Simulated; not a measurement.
`C#[C][Zr]([F])([Cl])[Cl]` + H–F → `[F][Zr]([F])([Cl])[Cl]` + `C#C` at 400 K and 1 bar (ligand exchange at a Zr–C bond).

Computed with an electronic-structure code on PBE0-D4/def2-TZVP structures; ΔE is electronic, products minus reactants. CCSD(T)/CBS adds triple-zeta CCSD(T) − MP2 to the extrapolated MP2 energy (def2 sets, frozen cores). This one scheme is used for every species. Elements past krypton have def2 core potentials. For Zr outer-core shells are correlated without core-valence functions, which leaves a few kJ/mol of doubt a bond.

```csv
species,CCSD(T)/CBS energy (Eh),H − E (kJ/mol),S (J/(mol·K))
`C#[C][Zr]([F])([Cl])[Cl]`,-1143.22758,97.2,439.5
H–F,-100.39570,36.5,182.2
`[F][Zr]([F])([Cl])[Cl]`,-1166.45079,47.9,388.3
`C#C`,-77.22717,85.5,213.8
```

H − E and S are ideal-gas, rigid-rotor, harmonic terms from PBE0-D4/def2-TZVP. 1 Eh = 2625.50 kJ/mol, R = 8.31446 J/(mol·K).

By hand: ΔE, ΔH, ΔS and ΔG.

ΔE = (-1166.45079) + (-77.22717) − (-1143.22758) − (-100.39570) = -0.05468 Eh = -143.6 kJ/mol. Δ(H − E) = 47.9 + 85.5 − 97.2 − 36.5 = -0.3, so ΔH = -143.9 kJ/mol. ΔS = 388.3 + 213.8 − 439.5 − 182.2 = -19.6 J/(mol·K). ΔG = -143.9 − 400 × (-19.6)/1000 = -136.1 kJ/mol.

By hand: the equilibrium constant, and the temperature at which ΔG would vanish if ΔH and ΔS stayed fixed.

log₁₀ K = −ΔG/(RT ln 10) = 17.8. ΔG = 0 at ΔH/ΔS = 7342 K, far beyond where these terms or the molecules hold.

ΔH outweighs TΔS. A doubt of 5 kJ/mol in ΔE shifts log₁₀ K by 0.7 here. These are equilibria of isolated gas molecules and say nothing of rates. Largest T1 diagnostic: 0.017 (customary marks: 0.02 for closed shells, 0.045 for open ones).

Wall times of runs on species here (2 to 7 atoms): PBE0-D4/def2-TZVP relaxation (4 runs), 0.76 to 38 s each; PBE0-D4/def2-TZVP vibrational analysis (4 runs), 1.2 s to 2.3 min each. They ran on 2 to 4 threads of Arm Neoverse V1 (where recorded). Some hosts were shared, and the program was a development build.
